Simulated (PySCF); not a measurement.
Si(Cl)3(OH) (Cl₃HOSi), SMILES O[Si](Cl)(Cl)Cl. Atoms are numbered in the order given.

```xyz
6

O      0.1069    -1.9015     0.0000
Si     0.0159    -0.2699     0.0000
Cl    -0.9726     0.4182    -1.6513
Cl     1.9239     0.4218     0.0000
Cl    -0.9726     0.4182     1.6513
H     -0.7168    -2.4001     0.0000
```

Geometry optimised at PBE0-D3(BJ)/def2-SVP. One conformer was computed; it need not be the lowest.

Computed with PBE/def2-TZVP run with PySCF.

ESP charges are fitted to the potential on shells at 1.4 to 2.0 van der Waals radii. Atomic charges (e):

```json
[
 {"atom": "O1", "IAO": "-0.76", "Löwdin": "-0.07", "meta-Löwdin": "-0.71", "ESP fit": "-0.42", "Mulliken": "-0.43"},
 {"atom": "Si2", "IAO": "1.20", "Löwdin": "-0.97", "meta-Löwdin": "1.09", "ESP fit": "0.03", "Mulliken": "0.61"},
 {"atom": "Cl3", "IAO": "-0.28", "Löwdin": "0.27", "meta-Löwdin": "-0.26", "ESP fit": "-0.03", "Mulliken": "-0.17"},
 {"atom": "Cl4", "IAO": "-0.26", "Löwdin": "0.31", "meta-Löwdin": "-0.23", "ESP fit": "0.03", "Mulliken": "-0.16"},
 {"atom": "Cl5", "IAO": "-0.28", "Löwdin": "0.27", "meta-Löwdin": "-0.26", "ESP fit": "-0.03", "Mulliken": "-0.17"},
 {"atom": "H6", "IAO": "0.38", "Löwdin": "0.19", "meta-Löwdin": "0.37", "ESP fit": "0.42", "Mulliken": "0.32"}
]
```

Task: Give the Mayer and Wiberg (Löwdin basis) orders of the bonds. (An estimate is asked for; the answer gives what the named calculation found.)

Result: 
```json
[
 {"bond": "O1–Si2", "Mayer": "1.30", "Wiberg": "1.76"},
 {"bond": "Si2–Cl3", "Mayer": "1.21", "Wiberg": "1.87"},
 {"bond": "Si2–Cl4", "Mayer": "1.25", "Wiberg": "1.90"},
 {"bond": "Si2–Cl5", "Mayer": "1.21", "Wiberg": "1.87"},
 {"bond": "O1–H6", "Mayer": "0.87", "Wiberg": "1.00"}
]
```
